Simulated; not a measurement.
Reactions of CH7B2N, SMILES `BCBN`.

Gas-phase electronic energies from the program, PBE0-D4/def2-TZVP geometries. CCSD(T)/CBS adds triple-zeta CCSD(T) − MP2 to the extrapolated MP2 energy (def2 sets, frozen cores). This one scheme is used for every species. Functionals use def2-TZVPP. Triplets are unrestricted, without spin–orbit coupling. For Br outer-core shells are correlated without core-valence functions, which leaves a few kJ/mol of doubt a bond. Scalar relativity is left out up to krypton. Each species was taken in one conformer, which may not be the lowest.

| reaction | LDA (SPW92) (kJ/mol) | CCSD(T)/CBS(def2) (kJ/mol) |
| --- | --- | --- |
| `BCBN` + CH₃SH → `BSC` + `CBN` | -100 | -92 |
| `BCBN` → `CBBN` | 36 | 39 |
| `BCBN` → `BBN` + `[CH2]` (triplet) | 597 | 521 |
| `BCBN` + HBr → `NBCBr` + BH₃ | 86 | 66 |
| `BCBN` + `N=CO` → `N=COBN` + `BC` | -84 | -88 |
| `BCBN` + `OCS` → `BSCO` + `CBN` | -106 | -98 |

Largest T1 diagnostic: 0.014, for `N=COBN`.

Wall times of runs on species here: PBE0-D4/def2-TZVP vibrational analysis (15 runs), 1.9 s to 3 min each. They ran on 2 to 4 threads of various AMD EPYC, Arm Neoverse and Intel Xeon processors (where recorded). Some shared hosts; development build.
